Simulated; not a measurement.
Reactions of `C[O][Ga]([NH2])[NH2]`.

Isolated molecules relaxed with PBE0-D4/def2-TZVP; ΔE leaves out vibrations. CCSD(T)/CBS is the MP2 limit (def2-TZVPP, def2-QZVPP) plus CCSD(T) − MP2 in def2-TZVPP, frozen cores. This one scheme is used for every species. DFT in def2-TZVPP. Triplets are unrestricted, without spin–orbit coupling. def2 core potentials past Kr. For Br, Ga, Te outer-core shells are correlated without core-valence functions, which leaves a few kJ/mol of doubt a bond. Scalar relativity is left out up to krypton. Each species was taken in one conformer, which may not be the lowest.

```json
{"reaction": "`C[O][Ga]([NH2])[NH2]` + H₂O → `[NH2][Ga]([NH2])[OH]` + CH₃OH", "ωB97X-V (kcal/mol)": "-1.1"}
{"reaction": "`C[O][Ga]([NH2])[NH2]` + H–F → `[NH2][Ga]([NH2])[F]` + CH₃OH", "ωB97X-V (kcal/mol)": "-10.9"}
{"reaction": "`C[O][Ga]([NH2])[NH2]` + NH₃ → `[NH2][Ga]([NH2])[NH2]` + CH₃OH", "ωB97X-V (kcal/mol)": "5.6"}
{"reaction": "`C[O][Ga]([NH2])[NH2]` → `[NH2][GaH][NH2]` + `C=O`", "ωB97X-V (kcal/mol)": "36.6"}
{"reaction": "`C[O][Ga]([NH2])[NH2]` + HBr → `[NH2][Ga]([NH2])[Br]` + CH₃OH", "ωB97X-V (kcal/mol)": "-20.3"}
{"reaction": "`C[O][Ga]([NH2])[NH2]` + HCl → `C[O][Ga]([NH2])[Cl]` + NH₃", "ωB97X-V (kcal/mol)": "-22.4"}
{"reaction": "`C[O][Ga]([NH2])[NH2]` → `[CH2]` (triplet) + `[NH2][Ga]([NH2])[OH]`", "ωB97X-V (kcal/mol)": "93.1"}
{"reaction": "`C[O][Ga]([NH2])[NH2]` + H₂ → `[NH2][GaH][NH2]` + CH₃OH", "ωB97X-V (kcal/mol)": "5.9"}
{"reaction": "`C[O][Ga]([NH2])[NH2]` + `BN=C` → `BN=CC` + `[NH2][Ga]([NH2])[OH]`", "ωB97X-V (kcal/mol)": "-19.6"}
{"reaction": "`C[O][Ga]([NH2])[NH2]` + `FC(F)(F)[TeH]` → `C[Te]C(F)(F)F` + `[NH2][Ga]([NH2])[OH]`", "ωB97X-V (kcal/mol)": "-16.7"}
```

(1) Give the CCSD(T)/CBS values in the same order. (Best estimate.)

Largest T1 diagnostic: 0.016, for `BN=C`.

Answers

(1) The program gave: -0.4, -8.4, 4.8, 36.6, -20.1, -21.2, 89.1, 6.7, -20.8, -19.6 kcal/mol.

Wall-clock times of runs on species here (2 to 12 atoms): PBE0-D4/def2-TZVPP single point (20 runs), 0.05 to 12 s each; PBE0-D4/def2-TZVP vibrational analysis (19 runs), 0.15 s to 8.5 min each. They ran on 2 to 4 threads of various AMD EPYC, Arm Neoverse and Intel Xeon processors (where recorded). Some hosts were shared, so the times are rough. The program was a development build.
